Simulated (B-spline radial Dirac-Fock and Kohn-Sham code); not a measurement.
# Magnetic form factor of the 6d shell of Np

System: neutral neptunium, [Rn] 5f2 6d3 7s2 (not the ground configuration).

These are calculated numbers from a radial B-spline solver; the model is configuration-average Dirac-Fock orbitals. ⟨j_K⟩ is the integral of the 6d radial density with the spherical Bessel function j_K(4πsr), s = sin θ/λ.

```
s (Å⁻¹)     ⟨j0⟩     ⟨j2⟩     ⟨j4⟩
      0   1.0000   0.0000   0.0000
   0.05   0.8512   0.0573   0.0016
    0.1   0.5281   0.1627   0.0175
   0.15   0.2323   0.2205   0.0522
    0.2   0.0523   0.2103   0.0884
   0.25  -0.0239   0.1605   0.1101
    0.3  -0.0379   0.1023   0.1133
   0.35  -0.0249   0.0536   0.1021
    0.4  -0.0060   0.0202   0.0829
   0.45   0.0094   0.0014   0.0614
    0.5   0.0182  -0.0065   0.0415
    0.6   0.0197  -0.0043   0.0130
    0.7   0.0112   0.0042   0.0001
    0.8   0.0029   0.0096  -0.0023
    0.9  -0.0017   0.0106   0.0000
      1  -0.0028   0.0086   0.0032
    1.1  -0.0018   0.0056   0.0055
    1.2  -0.0001   0.0027   0.0064
    1.4   0.0027  -0.0005   0.0052
    1.6   0.0033  -0.0007   0.0026
```

Radial moments of the shell: ⟨r²⟩ = 8.801, ⟨r⁴⟩ = 140.3, ⟨r⁶⟩ = 3855 in powers of bohr.
